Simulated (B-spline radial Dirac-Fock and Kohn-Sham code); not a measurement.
Calculated with an atomic code on a B-spline grid, using multi-electron Dirac-Fock with separately optimised hole states, Breit and Lamb-shift corrections added in first order. Free atoms and ions in their tabulated ground configurations, energies from the vacuum level.

**Question.** Order these levels by binding energy, lowest first.
A. Yb²⁺ 5p1/2
B. Kr³⁺ 4s
C. Ca²⁺ 3p1/2
D. Md²⁺ 6s
E. At²⁺ 5d3/2
F. Fm⁵⁺ 5f

**Answer.** C (50.16 eV), A (51.37 eV), B (65.67 eV), E (68.40 eV), F (75.89 eV), D (85.75 eV).
